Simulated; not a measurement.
Reactions of `Cl[SiH](Cl)I`.

Computed with an electronic-structure code on PBE0-D4/def2-TZVP structures; ΔE is electronic, products minus reactants. CCSD(T)/CBS is the MP2 limit (def2-TZVPP, def2-QZVPP) plus CCSD(T) − MP2 in def2-TZVPP, frozen cores. This one scheme is used for every species, atoms too. Functionals use def2-TZVPP. Open shells (•) are unrestricted, without spin–orbit coupling. Spin–orbit coupling would lower the free atoms: a little for Cl, Si; strongly for I. Elements past krypton have def2 core potentials. Bonds to Ge, I are less sure, by a few kJ/mol each and by 10 to 20 or more in all where they break to atoms, as the def2 sets lack core-valence functions. Scalar relativity is left out up to krypton. One conformer a species, not always the lowest.

| reaction | CCSD(T)/CBS(def2) (kJ/mol) |
| --- | --- |
| `Cl[SiH](Cl)I` + `C[O][Al]1[CH2]C[O]1` → `CO[SiH](Cl)I` + `[Cl][Al]1[CH2]C[O]1` | ? |
| `Cl[SiH](Cl)I` + CH₃NH₂ → `NC[SiH](Cl)I` + HCl | 94 |
| `Cl[SiH](Cl)I` → 2 Cl• + H• + I• + Si• | 1439 |
| `Cl[SiH](Cl)I` + H–F → `F[SiH](Cl)Cl` + HI | -59 |
| `Cl[SiH](Cl)I` → I• + `Cl[SiH]Cl`• | 354 |
| `Cl[SiH](Cl)I` + H₂ → `Cl[SiH2]I` + HCl | 75 |
| `Cl[SiH](Cl)I` + CH₄ → `C[SiH](Cl)Cl` + HI | ? |
| `Cl[SiH](Cl)I` + `C[CH2][AlH][CH2]N` → `NC[SiH](Cl)Cl` + `C[CH2][AlH][I]` | -107 |
| `Cl[SiH](Cl)I` + `F[C]1=[C](Cl)[GeH2]1` → `F[Si](Cl)(Cl)I` + `Cl[C]1=[CH][GeH2]1` | ? |
| `Cl[SiH](Cl)I` + CH₃OH → `CO[SiH](Cl)I` + HCl | -13 |

(1) Fill in the missing values. (Best estimate.)

Largest T1 diagnostic: 0.013, for `F[C]1=[C](Cl)[GeH2]1`.

## Answers

(1) Computed: `Cl[SiH](Cl)I` + `C[O][Al]1[CH2]C[O]1` → `CO[SiH](Cl)I` + `[Cl][Al]1[CH2]C[O]1`: -43.4 kJ/mol; `Cl[SiH](Cl)I` + CH₄ → `C[SiH](Cl)Cl` + HI: +75.2 kJ/mol; `Cl[SiH](Cl)I` + `F[C]1=[C](Cl)[GeH2]1` → `F[Si](Cl)(Cl)I` + `Cl[C]1=[CH][GeH2]1`: -233.6 kJ/mol.

Wall times of runs on species here (2 to 15 atoms): CCSD(T)/def2-QZVPP single point (6 runs), 0.15 to 87 s each on 2 threads; MP2/def2-QZVPP single point (16 runs), 4.9 to 44 s each on 2 to 4 threads; PBE0-D4/def2-TZVP relaxation (22 runs), 0.15 to 96 s each on 2 to 4 threads; PBE0-D4/def2-TZVP vibrational analysis (18 runs), 0.15 s to 4.9 min each on 2 to 4 threads. They ran on various Arm Neoverse and Intel Xeon processors (where recorded). Some hosts were shared, and the program was a development build.
